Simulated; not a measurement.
Mo2C2. Total charge 0; singlet. Geometry PBE0-D4/def2-TZVP; atoms count from 1.

```xyz
4

Mo   -1.580    0.376    0.034
Mo    0.384    0.699    0.867
C     1.255   -0.528   -0.278
C    -0.059   -0.546   -0.623
```

In the def2 sets Mo takes a core potential; there is no spin–orbit coupling. The restricted singlet is unstable: a solution with broken spin symmetry lies lower. At PBE0-D4/def2-TZVP a triplet of charge 0 lies 0.41 eV below the restricted singlet, each at its own geometry. The structure comes from a short search, and lower isomers may exist.

Estimate the Mulliken populations from the PBE0/def2-TZVP orbitals of the program.


| atom | charge (e) | d electrons |
| --- | --- | --- |
| Mo1 | 0.37 | 4.92 |
| Mo2 | 0.34 | 4.56 |
| C3 | -0.45 | – |
| C4 | -0.26 | – |
Mulliken values depend strongly on the basis.

And the Mayer bond orders between heavy atoms (over 0.3)?

Mo1–Mo2 3.26 (2.16 Å); Mo1–C4 1.39 (1.90 Å); Mo2–C3 1.61 (1.89 Å); Mo2–C4 0.74 (1.99 Å); C3–C4 1.40 (1.36 Å).
